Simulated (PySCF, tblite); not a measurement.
Isomers of [C5H13P2]- (charge -1), one GFN2-xTB conformer each. Single-point energies are computed at PBE0/pcSseg-1 (PySCF, gas phase, no added dispersion term), electronic only.

| SMILES | GFN2-xTB relative energy (kcal/mol) |
| --- | --- |
| CC(C)[P-]CCP | 0.0 |
| C[P-]CCP(C)C | 9.1 |

Conformers: `[CH3:1][CH:2]([CH3:3])[P-:4][CH2:5][CH2:6][PH2:7]` (charge -1) with C1–C2–P4–C5 69°, C2–P4–C5–C6 -140°, P4–C5–C6–P7 32°, C5–C6–P7–H 151° and 64°; `[CH3:1][P-:2][CH2:3][CH2:4][P:5]([CH3:6])[CH3:7]` (charge -1) with C1–P2–C3–C4 178°, P2–C3–C4–P5 -176°, C3–C4–P5–C6 172°.

Task: What does PBE0/pcSseg-1 give for the same structures?

Result: 
```csv
SMILES,PBE0/pcSseg-1 E (Eh),PBE0/pcSseg-1 (kcal/mol),GFN2-xTB (kcal/mol),point group
C[P-]CCP(C)C,-880.49087,0.0,9.1,C1
CC(C)[P-]CCP,-880.47239,11.6,0.0,C1
```

GFN2-xTB puts CC(C)[P-]CCP lowest instead. 

Task: What happens when harmonic zero-point energies from GFN2-xTB frequencies are added?

Result: 
| SMILES | ZPE (kcal/mol) | electronic (kcal/mol) | with ZPE (kcal/mol) |
| --- | --- | --- | --- |
| C[P-]CCP(C)C | 103.3 | 0.0 | 0.0 |
| CC(C)[P-]CCP | 102.8 | 11.6 | 11.1 |

The zero-point energies span 0.5 kcal/mol. The order is unchanged.

Wall times with 20 atoms in the input, where recorded: PBE0/pcSseg-1 NMR shielding in PySCF (2 runs), 31 to 50 s each. They ran on one thread of AMD EPYC 9R14 (where recorded). Each time covers all that its run computed. Some hosts were shared with other jobs, which can slow a run.
